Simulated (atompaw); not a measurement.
LDA (PW92) PAW (atompaw) dataset for scandium (Sc), scalar-relativistic all-electron reference.

The input file (atompaw 4.2.0.5):

```
Sc 21
LDA-PW scalarrelativistic loggrid 1500 logderivrange -4 5 226
4 4 3 0 0 0
4 1 0
3 2 1
0 0 0
c
c
c
v
c
v
v
v
2
3.00 2.85 2.45 2.55
y
0.1
n
n
y
3.6
n
custom rrkj vanderbiltortho besselshape
3 0 troulliermartins
3.00
3.00
1.95
3.00
3.00
2.25
PWSCFOUT
UPFDX 0.0125d0 UPFXMIN -7.d0 UPFZMESH 21.d0
END
```

Command:

```bash
atompaw < Sc.input > Sc.log
```

Output (summary file):

```
Completed calculations for Sc (AE)

 Exchange-correlation type: LDA, Perdew-Wang correlation

 Radial integration grid is logarithmic
 r0 =   3.8866614E-04 h =   8.1619889E-03   n =      1500 rmax =   8.0000000E+01

 Scalar relativistic calculation

 AEatom converged in  45 iterations
   nz     =  21.00
   delta  =       4.131680137458E-15

 All Electron Orbital energies:
  n  l      occupancy      energy
  1  0      2.0000000E+00 -3.2230243E+02
  2  0      2.0000000E+00 -3.4761432E+01
  3  0      2.0000000E+00 -4.0213854E+00
  4  0      2.0000000E+00 -3.1549312E-01
  2  1      6.0000000E+00 -2.8519234E+01
  3  1      6.0000000E+00 -2.4671443E+00
  4  1      0.0000000E+00 -1.1173738E-01
  3  2      1.0000000E+00 -2.5181972E-01

 Total energy
   Total                    :    -1524.63972331973355

 ---
 Completed calculations for Sc (SC)

 Exchange-correlation type: LDA, Perdew-Wang correlation

 Radial integration grid is logarithmic
 r0 =   3.8866614E-04 h =   8.1619889E-03   n =      1500 rmax =   8.0000000E+01

 Scalar relativistic calculation

 SCatom converged in   4 iterations
   nz     =  21.00
   delta  =       5.551734624117E-17

 Valence Electron Orbital energies:
  n  l      occupancy      energy
   4  0      2.0000000E+00 -3.1549312E-01
   3  1      6.0000000E+00 -2.4671443E+00
   4  1      0.0000000E+00 -1.1173738E-01
   3  2      1.0000000E+00 -2.5181972E-01

 Total energy
   Total                    :    -1524.63972332179605
   Valence                  :     -121.48620215846837

 PAW parameters:
       lmax =            2
         rc =    3.0065182933998802
        irc =         1098
   rc_shape =    2.8628117589676232
    rc_vloc =    2.4515088965935976
    rc_core =    2.5536405185279971
   Vloc: Norm-conserving Troullier-Martins with l= 3;e=   0.0000E+00
   Projector type: RRKJ pseudization + Vanderbilt ortho.
   Bessel compensation charge shape zeroed at   2.8628E+00

 Number of basis functions     6
 No.   n  nodes  l      Energy         Cp coeff         Occ
  1    4    3    0   -0.3154931E+00  0.5862217E+03  0.2000000E+01
  2  999    4    0    0.1000000E+00  0.9019648E+02  0.0000000E+00
  3    3    1    1   -0.2467144E+01 -0.1965879E+01  0.6000000E+01
  4    4    2    1   -0.1117374E+00  0.1757612E+02  0.0000000E+00
  5    3    0    2   -0.2518197E+00  0.9965811E+01  0.1000000E+01
  6  999    1    2    0.3600000E+01 -0.6964164E-01  0.0000000E+00

 Eigenvalues of overlap operator (in the basis of projectors):
    1        4.72142951E-02
    2        2.63596877E-01
    3        8.65857236E-01
    4        1.42905036E+02
    5        4.99798274E+02
    6        1.13535785E+04

 Orbital leakage outside PAW augmentation regions
   orb  is_core?  %out_of_sphere
   1 0    T           0.00
   2 0    T           0.00
   3 0    T           0.07
   4 0    F          65.87
   2 1    T           0.00
   3 1    F           0.36
   4 1    F          86.32
   3 2    F          13.81

 Summary of PAW energies
   Total valence energy     :   -121.48770901037140
   Smooth energy            :      4.43028758885922
   One center               :   -125.91799659923062
   Smooth kinetic           :     15.63733529369795
   Vloc energy              :     -7.72363032151102
   Smooth exch-corr         :     -5.20469458991472
   One-center xc            :    -68.98291992009459
```

The run took about 25 s on one core of a shared server CPU.
